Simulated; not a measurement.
Reactions of `CC(F)=CF`.

Isolated molecules relaxed with PBE0-D4/def2-TZVP; ΔE leaves out vibrations. CBS: MP2 limit from def2 TZ/QZ plus the TZ coupled-cluster correction, frozen cores. This one scheme is used for every species. Double bonds are as drawn, so ΔE can hold a change between cis and trans. Functionals use def2-TZVPP. B3LYP here is the variant with VWN-RPA as its local correlation; programs differ in this. For Br, Ti outer-core shells are correlated without core-valence functions, which leaves a few kJ/mol of doubt a bond. Scalar relativity is left out up to krypton. Each species was taken in one conformer, which may not be the lowest.

| reaction | ωB97X-V (eV) | B3LYP-D4 (eV) | PBE-D4 (eV) | PBE0-D4 (eV) |
| --- | --- | --- | --- | --- |
| `C/C(F)=C\F` + H₂ → `C/C=C\F` + H–F | -0.96 | -0.97 | -0.93 | -1.02 |
| `C/C(F)=C\F` + HBr → `C/C(F)=C/Br` + H–F | -0.28 | -0.30 | -0.34 | -0.35 |
| `C/C(F)=C\F` + `C[NH][AlH][SH]` → `C[N](C)[AlH][SH]` + `F/C=C/F` | 0.59 | 0.58 | 0.58 | 0.60 |
| `C/C(F)=C\F` + `[SH][Ti]([Cl])([Cl])[Cl]` → `C[S][Ti]([Cl])([Cl])[Cl]` + `F/C=C/F` | 0.37 | 0.32 | 0.32 | 0.35 |
| `C/C(F)=C\F` + H₂ → `F/C=C/F` + CH₄ | -0.40 | -0.43 | -0.38 | -0.40 |

Give the CCSD(T)/CBS values in the same order. (An estimate is asked.)

Computed: -1.13, -0.44, 0.59, 0.31, -0.41 eV.

Largest T1 diagnostic: 0.026, for `[SH][Ti]([Cl])([Cl])[Cl]`, so its coupled-cluster energy is less sure.

Wall-clock times of runs on species here (2 to 13 atoms): PBE-D4/def2-TZVPP single point (12 runs), 0.1 to 14 s each on 2 to 8 threads, plus one NVIDIA H100 GPU for one of the runs; CCSD(T)/def2-TZVPP single point (12 runs), 0.1 s to 5.7 min each on 2 to 8 threads, plus one NVIDIA H100 GPU for one of the runs. They ran on various AMD EPYC, Arm Neoverse and Intel Xeon processors (where recorded). Some hosts and some GPUs were shared, and the program was a development build.
